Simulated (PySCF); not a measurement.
[V(NCH)6]2+: V(II) (d3), charge +2. The structure is a PBE0-D3(BJ)/def2-SVP, IEF-PCM water geometry optimised for multiplicity 4; coordination octahedral, point group Oh, metal–donor distances 2.10 Å.

```
19

V     0.0000    0.0000    0.0000
N     0.0000    0.0000    2.0972
C     0.0000    0.0000    3.2466
H     0.0000    0.0000    4.3335
N     0.0000    0.0000   -2.0972
C     0.0000    0.0000   -3.2466
H     0.0000    0.0000   -4.3335
N     2.0972    0.0000    0.0000
C     3.2466    0.0000    0.0000
H     4.3335    0.0000    0.0000
N    -2.0972    0.0000    0.0000
C    -3.2466    0.0000    0.0000
H    -4.3335    0.0000    0.0000
N     0.0000    2.0972    0.0000
C     0.0000    3.2466    0.0000
H     0.0000    4.3335    0.0000
N     0.0000   -2.0972    0.0000
C     0.0000   -3.2466    0.0000
H     0.0000   -4.3335    0.0000
```

Method (PySCF 2.14, density fitting): CASSCF(3,5) with orbitals averaged over all microstates of the shell, strongly contracted NEVPT2 on the averaged canonical orbitals; basis x2c-TZVPall on the metal, x2c-SVPall elsewhere; spin-free X2C; IEF-PCM water; spin-orbit coupling by state interaction with the mean-field operator over all roots.

**Question.** Which term lies lowest, and with what spin?

**Answer.** 4A2g (S = 3/2, orbital degeneracy 1), with 3.0 electrons in the lower (t2g-type) set and 0.0 in the upper (eg-type) set, by NEVPT2.

**Question.** Where do the spin-allowed transitions within the shell lie?

**Answer.** By NEVPT2: 4T2g at 20439 cm⁻¹ (489 nm); 4T1g at 28071 cm⁻¹ (356 nm); 4T1g at 42954 cm⁻¹ (233 nm). All are electric-dipole forbidden at this geometry.

**Question.** Which is the lowest state of another spin?

**Answer.** 2Eg at 13208 cm⁻¹ by NEVPT2; CASSCF alone puts it at 14675 cm⁻¹ above the same ground state.

**Question.** Give the fitted ligand-field and repulsion parameters.

**Answer.** At CASSCF level (the NEVPT2 levels don't fit a ligand-field model well): orbital energies 0, 0, 0, 18036, 18036 cm⁻¹; 10Dq = 18036 cm⁻¹; B = 845 cm⁻¹; C = 3274 cm⁻¹; B over its free-ion value at the same level 0.875; the fit misses the states by 708 cm⁻¹ rms, so splittings below that are unsure; ζ = 164 cm⁻¹ (free ion 174).

**Question.** What magnetic behaviour follows?

**Answer.** The ground multiplet follows a spin Hamiltonian with S = 3/2, g = 1.984, 1.984, 1.984, D = 0 (spin-orbit part alone); the lowest levels hold 100 % of the spin-free ground state. μeff is 3.86 μB at 300 K and 3.84 μB at 10 K; the spin-only value is 3.88 μB.

NEVPT2 lifts 4T2g from 16072 to 20439 cm⁻¹; on the d shell alone it tends to overshoot states that fill the eg-type orbitals.

The job took 42 s on one thread of Arm Neoverse V1 (shared host), with 246 basis functions and a peak of 0.9 GiB, launched as `OMP_NUM_THREADS=1 python lf_run.py task.json out`.
